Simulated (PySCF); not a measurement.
Identify the unknown among the candidates.

All candidates are C4H12O2Si3.

- Rotational structure: rotational constants A, B, C: 1.128, 0.649, 0.592 GHz [GFN2-xTB]
- Dipole: 1.29 D [PBE0/pcSseg-1]
- NMR, other nuclei: isotropic shieldings of nuclei other than C and H, by class: 264 (1 O), 296 (1 O), 374 (1 Si), 390 (1 Si), 476 (1 Si) ppm [GIAO PBE0/pcSseg-1]
- 1H NMR: chemical shifts (computed TMS as zero) by class: 5.31 (1 H), 5.16 (1 H), 3.84 (3 H), 3.28 (3 H), 1.94 (1 H), 0.27 (3 H) ppm [GIAO PBE0/pcSseg-1]
- 13C NMR: chemical shifts (computed TMS as zero) by class: 100.0 (1 C), 91.1 (1 C), 50.4 (1 C), 0.6 (1 C) ppm [GIAO PBE0/pcSseg-1]

Gas-phase values; electronic properties from PySCF, density fitting. Levels stand in brackets. The structure is a single GFN2-xTB conformer in the gas phase; no vibrational or solvent corrections. NMR values are class means; diastereotopic atoms form classes of their own.

Problem. Which candidate is it?
A. `O=C1OCC[SiH2]C1([SiH3])[SiH3]`
B. `C#C[Si@@]([SiH3])(OC)O[SiH2]C`
C. `O=C(O)[C@@H]([SiH3])[Si@@H]1C[C@H]1[SiH3]`
D. `O=C(O)[C@@H]([SiH3])[Si@H]1C[C@@H]1[SiH3]`
E. `O=C(O)[C@@H]([SiH3])[Si@@H]1C[C@@H]1[SiH3]`

Solution. B. It is `C#C[Si@@]([SiH3])(OC)O[SiH2]C`. Numbering: `[CH:1]#[C:2][Si@@:3]([SiH3:4])([O:5][CH3:6])[O:7][SiH2:8][CH3:9]`. Its formula, C4H12O2Si3, gives 2 degrees of unsaturation: 0 rings and 2 π bonds in the structure found. 4 carbons fall into 4 classes; from least to most shielded: terminal alkyne carbon [C1] (100.0 ppm), alkyne carbon [C2] (91.1 ppm), methoxy carbon [C6] (50.4 ppm), Si-methyl carbon [C9] (0.6 ppm). Hydrogen classes from least to most shielded: 1 H on an oxygen-bound silicon, Si8 (5.31 ppm), 1 H on an oxygen-bound silicon, Si8 (5.16 ppm), 3 H on a methoxy carbon, C6 (3.84 ppm), 3 H on an SiH3 silicon, Si4 (3.28 ppm), 1 H on a terminal alkyne carbon, C1 (1.94 ppm), 3 H on an Si-methyl carbon, C9 (0.27 ppm, a mean of values up to 0.6 ppm apart in this geometry). The other shieldings belong to: 264 ppm, siloxane oxygen [O7]; 296 ppm, silyl ether oxygen [O5]; 374 ppm, oxygen-bound silicon [Si8]; 390 ppm, oxygen-bound silicon [Si3]; 476 ppm, SiH3 silicon [Si4]. The optimised geometry has point group C1 and is an asymmetric top.

The others, at the same levels:
- `O=C1OCC[SiH2]C1([SiH3])[SiH3]` fails: its computed 13C shifts are 185.9 (1 C), 67.0 (1 C), 10.8 (1 C), 7.6 (1 C) ppm, 1H shifts are 4.61 (2 H), 4.41 (2 H), 4.25 (6 H), 1.14 (2 H) ppm and rotational constant A is 1.292 GHz (against 1.128 GHz).
- `O=C(O)[C@@H]([SiH3])[Si@H]1C[C@@H]1[SiH3]` fails: its computed 13C shifts are 182.2 (1 C), 14.2 (1 C), 1.7 (1 C), -10.5 (1 C) ppm, 1H shifts are 6.19 (1 H), 3.97 (3 H), 3.83 (3 H), 3.69 (1 H), 2.10 (1 H), 1.04 (1 H), 0.42 (1 H), 0.38 (1 H) ppm and rotational constant A is 1.419 GHz (against 1.128 GHz).
- `O=C(O)[C@@H]([SiH3])[Si@@H]1C[C@@H]1[SiH3]` fails: its computed 13C shifts are 182.8 (1 C), 13.9 (1 C), 1.1 (1 C), -7.7 (1 C) ppm, 1H shifts are 6.10 (1 H), 4.28 (3 H), 4.05 (3 H), 3.88 (1 H), 1.53 (1 H), 0.85 (1 H), 0.21 (1 H), -0.04 (1 H) ppm and rotational constant A is 1.325 GHz (against 1.128 GHz).
- `O=C(O)[C@@H]([SiH3])[Si@@H]1C[C@H]1[SiH3]` fails: its computed 13C shifts are 177.7 (1 C), 15.2 (1 C), 1.2 (1 C), -9.0 (1 C) ppm, 1H shifts are 5.86 (1 H), 4.00 (3 H), 3.92 (3 H), 3.64 (1 H), 1.98 (1 H), 1.37 (1 H), 0.32 (1 H), 0.15 (1 H) ppm and rotational constant A is 1.785 GHz (against 1.128 GHz).

Each candidate is one conformer, not necessarily the lowest. The conformers computed, where there is a choice (atom-mapped SMILES and torsion angles):
- `[CH:1]#[C:2][Si@@:3]([SiH3:4])([O:5][CH3:6])[O:7][SiH2:8][CH3:9]`: C2–Si3–O5–C6 -66°, C2–Si3–O7–Si8 65°, Si3–O7–Si8–C9 55°
- `[O:1]=[C:2]([OH:3])[C@@H:4]([SiH3:5])[Si@H:6]1[CH2:7][C@@H:8]1[SiH3:9]`: O1–C2–C4–Si5 -20°, C2–C4–Si6–C7 -134°, H–O3–C2–O1 1°
- `[O:1]=[C:2]([OH:3])[C@@H:4]([SiH3:5])[Si@@H:6]1[CH2:7][C@@H:8]1[SiH3:9]`: O1–C2–C4–Si5 -82°, C2–C4–Si6–C7 162°, H–O3–C2–O1 -1°
- `[O:1]=[C:2]([OH:3])[C@@H:4]([SiH3:5])[Si@@H:6]1[CH2:7][C@H:8]1[SiH3:9]`: O1–C2–C4–Si5 147°, C2–C4–Si6–C7 -88°, H–O3–C2–O1 0°

The conformers of `O=C1OCC[SiH2]C1([SiH3])[SiH3]` aren't listed.

Timing: 5 timed runs behind this (PBE0/pcSseg-1 NMR shielding; inputs of 21 atoms) took 1.7 to 2.1 min of wall time each (median 1.7 min), on one thread of Arm Neoverse N1. The hosts were shared with other jobs, which can slow a run.
